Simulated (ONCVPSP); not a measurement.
## Pseudopotential generation for promethium (Pm): ONCV, PBEsol, scalar-relativistic.

| Item | Value |
| --- | --- |
| Element | Pm |
| Generator | ONCVPSP 4.0.1 |
| Type | optimised norm-conserving Vanderbilt (ONCV) |
| Functional | PBEsol |
| Relativity | scalar-relativistic |
| Frozen core | [Kr] 4d10 |
| Valence charge | 15 |
| Reference configuration | 4f5 5s2 5p6 6s1.5 (charge +0.5) |
| Partial waves | 5s+6s: rc 2.15 bohr, ncon 3, nbas 8, qcut 4.9 1/bohr, 2 projectors; 5p: rc 1.70 bohr, ncon 3, nbas 6, qcut 4.6 1/bohr, 2 projectors, debl 1.6 Ha; d scattering state at 0.1 Ha: rc 2.30 bohr, ncon 3, nbas 6, qcut 4 1/bohr, 3 projectors, debl 3.4 Ha; 4f: rc 1.45 bohr, ncon 4, nbas 8, qcut 12.2 1/bohr, 2 projectors, debl 1.65 Ha |
| Local potential | polynomial inside 1.30 bohr (lpopt 5, dvloc0 -1 Ha) |
| Core correction | none |

In the d channel the program set the typed energies aside and used 0.050, 3.450, 6.850 Ha.

What the tests gave:

```
Cutoffs needed      : 61 Ha and 68 Ha (the cutoffs (Ha) at which the residual kinetic energy of the hardest occupied pseudo-wave falls to 1 and 0.1 mHa per electron)
Ghost test          : ghosts flagged at negative energy: s at -18.5 eV; no localised positive-energy state flagged; a true bound ghost makes a file unfit for plane-wave use
Configuration tests : tests left out (the all-electron energies of this program are off by 10 to 40 meV for near-neutral 4f atoms)
```

Generation and tests took about 8.1 s on one core of a shared server CPU.
